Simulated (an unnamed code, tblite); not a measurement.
Removing and adding an electron: Si(vinyl)(OAc)3 (C8H12O6Si). Total charge 0; singlet. Geometry: PBE-D4/def2-SVP. The unnamed code, gas phase; energy differences of separate SCF runs; the oxidised species was run as a doublet alone; the reduced species was run as a doublet alone.

Cartesian coordinates in Å:
```
Si 0.3684 0.4238 0.1331
C 1.2767 1.4635 1.3567
C 2.1741 0.9473 2.2202
H 1.0514 2.5437 1.3659
H 2.4111 -0.1294 2.2308
H 2.7039 1.5801 2.9530
O 0.5830 0.9081 -1.4950
C 0.2419 2.1795 -1.8465
C 0.4267 2.4278 -3.3199
O -0.1633 2.9900 -1.0330
H 0.1731 3.4740 -3.5618
H -0.2193 1.7350 -3.8956
H 1.4724 2.2061 -3.6116
O -1.3261 0.4069 0.3160
C -1.8879 -0.3309 1.3164
C -3.3884 -0.3564 1.2157
O -1.2164 -0.9035 2.1545
H -3.8204 -0.8467 2.1048
H -3.6667 -0.9215 0.3027
H -3.7869 0.6698 1.0974
O 1.0747 -1.1185 0.1885
C 0.4655 -2.2646 -0.2468
C 1.2598 -3.4844 0.1399
O -0.5877 -2.2624 -0.8488
H 0.8231 -4.3838 -0.3270
H 1.2362 -3.5875 1.2440
H 2.3210 -3.3660 -0.1535
```

The xTB rows come from tblite. HOMO above LUMO, or a gap near zero within one spin, warns that the state may not be the lowest or that an electron is smeared out.

```csv
level,−HOMO (eV),vertical IE (eV),−LUMO (eV),vertical EA (eV),HOMO–LUMO gap (eV),IE − EA (eV),remarks
PBE-D4/def2-SVP,6.20,8.63,1.82,-0.44,4.39,9.07,"HOMO above zero (-1 doublet), gap within one spin near zero (+1 doublet)"
PBE0-D4/def2-SVP,7.95,9.54,0.83,-0.78,7.12,10.32,HOMO above zero (-1 doublet)
```

(1) Estimate the rows for GFN1-xTB, GFN2-xTB.

Answers

(1) 
```
   level  −HOMO (eV)  vertical IE (eV)  −LUMO (eV)  vertical EA (eV)  HOMO–LUMO gap (eV)  IE − EA (eV)
GFN1-xTB       12.14             14.44        7.51              5.21                4.63          9.23
GFN2-xTB       11.42             13.61        7.06              4.77                4.36          8.84
```

   A HOMO above zero means that the electron is unbound at that level or that self-interaction error raises the level; the energy of removing that electron tells which. Raw xTB energy differences between charge states are shifted by several eV; the methods need an empirical correction for them. Sets without diffuse functions give affinities that are too small. A negative affinity means that the extra electron isn't bound; its size then hangs on the basis.

Wall-clock times with 27 atoms in the input: PBE-D4/def2-SVP single point in the unnamed code (3 runs), 5.5 to 11 s each on 4 threads; PBE0-D4/def2-SVP single point in the unnamed code (3 runs), 11 to 21 s each on 4 threads. They ran on Arm Neoverse V2. The times give a sense of scale, and aren't a controlled comparison. The hosts were shared, so the times are rough. The unnamed code was a development build.
